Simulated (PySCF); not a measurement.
Si(Cl)2(H)(NHMe) (CH5Cl2NSi), SMILES Cl[SiH](NC)Cl.

Geometry: PBE0-D3(BJ)/def2-SVP. The values are those of a single conformer.

Two levels are set side by side: TDDFT-PBE/def2-SVPD (PySCF) and TDDFT-ωB97X/def2-SVPD (PySCF). Vertical, same geometry. The lowest singlet is HOMO→LUMO 100 % with PBE and HOMO→LUMO 81 % with the other functional; states are paired by order. Differences are taken from unrounded values.

| quantity | TDDFT-ωB97X |
|---|---|
| lowest singlet excitation (eV) | 6.86 |
| lowest triplet excitation (TDA) (eV) | 6.68 |
| first bright state (f over 0.05) (eV) | 7.87 |
| its oscillator strength | 0.06 |

Question: What does TDDFT-PBE give, and how far is it from TDDFT-ωB97X? (The exact figures need the calculation; the answer reports its results.)

Answer: 
```csv
quantity,TDDFT-PBE,TDDFT-PBE minus TDDFT-ωB97X
lowest singlet excitation (eV),5.43,-1.43
lowest triplet excitation (TDA) (eV),5.34,-1.34
first bright state (f over 0.05) (eV),7.50,-0.37
its oscillator strength,0.06,0.00
```

Functionals without exact exchange tend to place singlet excitations lower, as here. Differences between two approximate levels are no errors against the true value.

Rough cost on one machine, each run with all the roots and properties that it gave: TDDFT-ωB97X against TDDFT-PBE about 8 times.
